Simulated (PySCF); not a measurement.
The multiplicity was assumed; other spin states weren't computed. The geometry has D3h symmetry (within 0.05 Å) and had no frequency check at the DFT level, so a distortion to lower symmetry isn't ruled out.

B3LYP has the VWN-RPA correlation part, as in Gaussian. Excitations are Tamm–Dancoff values on a coarser integration grid. The basis has no diffuse functions, so Rydberg states are missing or too high.

# C9Fe2O9 with the pieces (SMILES) [C-]#[O+] (charge 0, multiplicity 1)

Calculation: B3LYP-D3(BJ)/def2-SVP // PBE-D3(BJ)/def2-SVP (PySCF).

The HOMO is -6.42 eV and the dipole moment comes out as 0.00 D. The LUMO comes out as -2.24 eV. The HOMO–LUMO gap is 4.18 eV and the S1 excitation (TDA) is 2.96 eV. The S1 oscillator strength is 0.000 and the T1 excitation (TDA) is 2.46 eV. The S1–T1 gap (TDA) is 0.50 eV and the total energy is -96506.64 eV. The cost is roughly 2.1 core-hours.

Bonded distances (Å): Fe1–Fe2 2.500, Fe1–C3 1.995, Fe1–C5 1.810, Fe1–C9 1.995, Fe1–C11 1.810, Fe1–C15 1.995, Fe1–C17 1.810, Fe2–C3 1.995, Fe2–C7 1.810, Fe2–C9 1.995, Fe2–C13 1.810, Fe2–C15 1.995, Fe2–C19 1.810, C3–O4 1.175, C5–O6 1.156, C7–O8 1.156, C9–O10 1.175, C11–O12 1.156, C13–O14 1.156, C15–O16 1.175, C17–O18 1.156, C19–O20 1.156. Bond angles (°): Fe2–Fe1–C3 51.2, Fe2–Fe1–C5 120.7, Fe2–Fe1–C9 51.2, Fe2–Fe1–C11 120.7, Fe2–Fe1–C15 51.2, Fe2–Fe1–C17 120.7, C3–Fe1–C5 89.1, C3–Fe1–C9 84.9, C3–Fe1–C11 171.9, C3–Fe1–C15 84.9, C3–Fe1–C17 89.1, C5–Fe1–C9 89.1, C5–Fe1–C11 96.3, C5–Fe1–C15 171.9, C5–Fe1–C17 96.3, C9–Fe1–C11 89.1, C9–Fe1–C15 84.9, C9–Fe1–C17 171.9, C11–Fe1–C15 89.1, C11–Fe1–C17 96.3, C15–Fe1–C17 89.1, Fe1–Fe2–C3 51.2, Fe1–Fe2–C7 120.7, Fe1–Fe2–C9 51.2, Fe1–Fe2–C13 120.7, Fe1–Fe2–C15 51.2, Fe1–Fe2–C19 120.7, C3–Fe2–C7 89.1, C3–Fe2–C9 84.9, C3–Fe2–C13 171.9, C3–Fe2–C15 84.9, C3–Fe2–C19 89.1, C7–Fe2–C9 89.1, C7–Fe2–C13 96.3, C7–Fe2–C15 171.9, C7–Fe2–C19 96.3, C9–Fe2–C13 89.1, C9–Fe2–C15 84.9, C9–Fe2–C19 171.9, C13–Fe2–C15 89.1, C13–Fe2–C19 96.3, C15–Fe2–C19 89.1, Fe1–C3–Fe2 77.6, Fe1–C3–O4 141.2, Fe2–C3–O4 141.2, Fe1–C5–O6 176.7, Fe2–C7–O8 176.7, Fe1–C9–Fe2 77.6, Fe1–C9–O10 141.2, Fe2–C9–O10 141.2, Fe1–C11–O12 176.7, Fe2–C13–O14 176.7, Fe1–C15–Fe2 77.6, Fe1–C15–O16 141.2, Fe2–C15–O16 141.2, Fe1–C17–O18 176.7, Fe2–C19–O20 176.7.
Charge 0, spin multiplicity 1.
